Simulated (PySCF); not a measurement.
**EPR parameters of C3H8NSi**

Compound: C3H8NSi (doublet state).
SMILES with atom numbers: `[CH2:1]1[CH2:2][SiH2:3][CH2:4][N:5]1` (hydrogens: H6, H7 on C1; H8, H9 on C2; H10, H11 on Si3; H12, H13 on C4)

Structure used (GFN2-xTB), in Å, numbered top down from 1:
```xyz
13
C3H8NSi angstrom
C     -1.115   -0.740    0.253
C     -0.984    0.660   -0.412
Si     0.902    0.942   -0.490
C      1.185   -0.747    0.464
N      0.084   -1.474    0.053
H     -1.309   -0.595    1.330
H     -1.946   -1.308   -0.169
H     -1.421    0.624   -1.409
H     -1.538    1.412    0.149
H      1.475    0.869   -1.832
H      1.389    2.092    0.272
H      1.167   -0.457    1.527
H      2.108   -1.278    0.246
```

Computed, not measured: UKS B3LYP, pcH-1 on C H N Si, non-relativistic, mean-field spin-orbit, GIAO (PySCF). Isolated species at its GFN2-xTB geometry (one conformer only). A GFN2-xTB geometry isn't a minimum of the functional, and hyperfine couplings can be far from their values at a DFT geometry. Stability of the SCF solution: not tested.

| Property | Result |
| --- | --- |
| g1, g2, g3 | 2.00205, 2.00370, 2.00710 |
| g_iso | 2.00429 |
| Form of g | rhombic: the two nearest values differ by 33 % of g3 − g1 |
| ⟨S²⟩ | 0.7543 (exact 0.7500) |
| α and β electrons | 24, 23 |
| HOMO–LUMO gap, α and β orbitals | 6.47, 4.19 eV |
| Basis functions | 215 |

Isotropic coupling and dipolar principal values T1 to T3, in 10⁻⁴ cm⁻¹ (1 × 10⁻⁴ cm⁻¹ = 2.998 MHz):

| atom | isotope | a_iso | of which spin–orbit | T1 | T2 | T3 | Mulliken spin population |
| --- | --- | --- | --- | --- | --- | --- | --- |
| C1 | 13C | -9.3 | 0.0 | -0.8 | -0.7 | 1.5 | -0.06 |
| C2 | 13C | 15.0 | 0.0 | -1.5 | -1.2 | 2.7 | 0.04 |
| Si3 | 29Si | -37.7 | 0.1 | -9.1 | 4.4 | 4.7 | 0.10 |
| C4 | 13C | -11.1 | 0.0 | -1.5 | 0.1 | 1.4 | -0.05 |
| N5 | 14N | 10.6 | 0.0 | -13.3 | -13.0 | 26.4 | 0.83 |
| H6 | 1H | 36.1 | 0.0 | -1.7 | -1.5 | 3.2 | 0.05 |
| H7 | 1H | 0.8 | 0.0 | -2.0 | -1.6 | 3.5 | 0.00 |
| H8 | 1H | -1.5 | 0.0 | -1.0 | -0.9 | 1.9 | 0.00 |
| H9 | 1H | 0.6 | 0.0 | -1.0 | -0.5 | 1.6 | 0.00 |
| H10 | 1H | -0.8 | 0.0 | -0.7 | -0.7 | 1.4 | 0.00 |
| H11 | 1H | 4.6 | 0.0 | -0.8 | -0.3 | 1.2 | 0.01 |
| H12 | 1H | 48.8 | 0.0 | -1.8 | -1.2 | 2.9 | 0.07 |
| H13 | 1H | -0.4 | 0.0 | -1.7 | -1.3 | 3.0 | 0.00 |

The Mulliken spin populations are largest on N5 (+0.83), Si3 (+0.10) and H12 (+0.07). N5 is the only atom above +0.15.

Axes: g3 points within 11° of the C2–Si3 bond.

Under fast tumbling the dipolar parts average out, and these isotropic splittings remain: 2 × 1H (H12/H13, I = 1/2, 3 lines) with 2.59 mT, 2 × 1H (H6/H7, I = 1/2, 3 lines) with 1.97 mT, 1 × 14N (N5, I = 1, 3 lines) with 1.13 mT, 2 × 1H (H10/H11, I = 1/2, 3 lines) with 0.20 mT and 2 × 1H (H8/H9, I = 1/2, 3 lines) with 0.05 mT.

Nuclei that the bonding pattern makes equivalent are averaged, as if the motion that swaps them (rotation, inversion, ring flip) were fast. The 1H value of +72.6 MHz is a mean of couplings from -1.1 to 146.2 MHz in this one geometry, not an average over conformers. The 1H value of +55.4 MHz is a mean of couplings from 2.4 to 108.4 MHz in this one geometry, not an average over conformers.

The 13C coupling of C2 (45.1 MHz) shows only in satellite lines or after enrichment, since that isotope makes up about 1.07 % of natural carbon.

The 29Si coupling of Si3 (-113.0 MHz) shows only in satellite lines or after enrichment, since that isotope makes up about 4.7 % of natural silicon.

β density exceeds α density at some nuclei, such as C4 (-0.0296) and C1 (-0.0248), spin density in bohr⁻³. In a single determinant that takes different orbitals for the two spins, that is spin polarisation.

Time: 26 s (grids of density and orbitals included); peak memory 0.84 GiB. Hardware: an Intel Xeon 6975P-C with one thread, no GPU, on a shared host.
